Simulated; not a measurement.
Program: an electronic-structure code.

Input:

```yaml
crystal:
  periodic: [false, false, false]
  atoms:
    - { symbol: "N", position_ang: [0.22617, 1.253241, 0.825983] }
    - { symbol: C, position_ang: [0.043691, -0.003829, 0.217201] }
    - { symbol: "N", position_ang: [0.190906, -1.086753, 1.112631] }
    - { symbol: O, position_ang: [-1.145227, -0.221541, -0.590971] }
    - { symbol: Si, position_ang: [0.217603, -0.279314, -1.615281] }
    - { symbol: H, position_ang: [0.282297, 2.015726, 0.141326] }
    - { symbol: H, position_ang: [-0.545531, 1.445294, 1.485118] }
    - { symbol: H, position_ang: [-0.717124, -1.512101, 1.327732] }
    - { symbol: H, position_ang: [0.714536, -0.820576, 1.951187] }
    - { symbol: H, position_ang: [0.221841, 0.783419, -2.680723] }
    - { symbol: H, position_ang: [0.576236, -1.630667, -2.153605] }
magnetization:
  spin_polarized: true
  initial_magnetization: 1
basis:
  gaussian: { orbitals: "6-31G*" }
hamiltonian:
  xc: lda
neb:
  order_check: false
  images: 5
  f_tol: 0.5
  max_iterations: 8
  final_atoms:
    - { symbol: "N", position_ang: [0.15379856, 1.33306706, 0.83304052] }
    - { symbol: C, position_ang: [-0.05851253, 0.06217544, 0.27669704] }
    - { symbol: "N", position_ang: [-0.08360508, -0.8941217, 1.31109915] }
    - { symbol: O, position_ang: [-1.18014258, -0.14902119, -0.61685675] }
    - { symbol: Si, position_ang: [0.24792198, -0.29283172, -1.54028385] }
    - { symbol: H, position_ang: [0.21904514, 2.06937899, 0.12426384] }
    - { symbol: H, position_ang: [-0.59856009, 1.54542902, 1.5053385] }
    - { symbol: H, position_ang: [0.80195021, -0.92100519, 1.82542874] }
    - { symbol: H, position_ang: [-0.3516409, -1.82359135, 0.97573298] }
    - { symbol: H, position_ang: [0.36687775, 0.70188937, -2.6633623] }
    - { symbol: H, position_ang: [0.54826553, -1.68846973, -2.01049988] }
  initial_path:
    images:
      - { positions_ang: [[0.22617, 1.253241, 0.825983], [0.043691, -0.003829, 0.217201], [0.190906, -1.086753, 1.112631], [-1.145227, -0.221541, -0.590971], [0.217603, -0.279314, -1.615281], [0.282297, 2.015726, 0.141326], [-0.545531, 1.445294, 1.485118], [-0.717124, -1.512101, 1.327732], [0.714536, -0.820576, 1.951187], [0.221841, 0.783419, -2.680723], [0.576236, -1.630667, -2.153605]] }
      - { positions_ang: [[0.17506618, 1.22999816, 0.84356924], [0.02339839, -0.018918, 0.2100973], [0.12207481, -1.09657995, 1.11968612], [-1.08619653, -0.19265239, -0.64461675], [0.26511946, -0.29670942, -1.6221331], [0.21427372, 2.00993398, 0.15245882], [-0.64617734, 1.42308371, 1.43110683], [-0.62964017, -1.29794622, 1.53206353], [0.81435812, -0.9796448, 1.77685393], [0.31750504, 0.81160034, -2.61167584], [0.49561632, -1.64926641, -2.16681209]] }
      - { positions_ang: [[0.12396236, 1.20675532, 0.86115549], [0.00310579, -0.034007, 0.2029936], [0.05324363, -1.10640691, 1.12674124], [-1.02716606, -0.16376378, -0.69826251], [0.31263592, -0.31410484, -1.6289852], [0.14625043, 2.00414196, 0.16359165], [-0.74682368, 1.40087343, 1.37709566], [-0.54215634, -1.08379144, 1.73639507], [0.91418024, -1.1387136, 1.60252085], [0.41316907, 0.83978168, -2.54262867], [0.41499663, -1.66786583, -2.18001918]] }
      - { positions_ang: [[0.07285854, 1.18351249, 0.87874173], [-0.01718682, -0.04909601, 0.19588991], [-0.01558756, -1.11623386, 1.13379636], [-0.9681356, -0.13487517, -0.75190826], [0.36015238, -0.33150026, -1.6358373], [0.07822715, 1.99834994, 0.17472447], [-0.84747002, 1.37866314, 1.32308448], [-0.4546725, -0.86963666, 1.9407266], [1.01400236, -1.2977824, 1.42818778], [0.50883311, 0.86796302, -2.47358151], [0.33437695, -1.68646524, -2.19322627]] }
      - { positions_ang: [[0.09983855, 1.23336401, 0.86350799], [-0.03096205, -0.01200553, 0.22282562], [-0.03826007, -1.04219647, 1.19289729], [-1.03880459, -0.13959051, -0.70689109], [0.32274225, -0.31861075, -1.60398615], [0.12516648, 2.02202629, 0.15790426], [-0.76450004, 1.43425177, 1.38383582], [-0.03579827, -0.8867595, 1.90229398], [0.55878794, -1.47305205, 1.27736951], [0.46151466, 0.81260514, -2.53684177], [0.40567314, -1.6871334, -2.13231748]] }
      - { positions_ang: [[0.12681856, 1.28321553, 0.84827426], [-0.04473729, 0.02508496, 0.24976133], [-0.06093257, -0.96815908, 1.25199822], [-1.10947358, -0.14430585, -0.66187392], [0.28533212, -0.30572124, -1.572135], [0.17210581, 2.04570264, 0.14108405], [-0.68153007, 1.48984039, 1.44458716], [0.38307597, -0.90388235, 1.86386136], [0.10357352, -1.6483217, 1.12655125], [0.41419621, 0.75724726, -2.60010203], [0.47696934, -1.68780157, -2.07140868]] }
      - { positions_ang: [[0.15379856, 1.33306706, 0.83304052], [-0.05851253, 0.06217544, 0.27669704], [-0.08360508, -0.8941217, 1.31109915], [-1.18014258, -0.14902119, -0.61685675], [0.24792198, -0.29283172, -1.54028385], [0.21904514, 2.06937899, 0.12426384], [-0.59856009, 1.54542902, 1.5053385], [0.80195021, -0.92100519, 1.82542874], [-0.3516409, -1.82359135, 0.97573298], [0.36687775, 0.70188937, -2.6633623], [0.54826553, -1.68846973, -2.01049988]] }
```

Command:

```bash
$ dft run input.yaml --threads 1 --pin off --max-ram 2048MiB --backend cpu --events-out ev --progress --plain --runs-dir out
```

Task: What does the program answer?

Result: The program refused the input.

```
Error: a molecule whose nuclei and cores have a total charge of 48 cannot have a net charge of 0 together with 1 unpaired electrons
```

The LDA/6-31G* path search behind this (11 atoms in its input) lasted 0.05 s of wall time on one thread of Intel Xeon at 2.7 GHz. The host was shared, and the program was a development build.
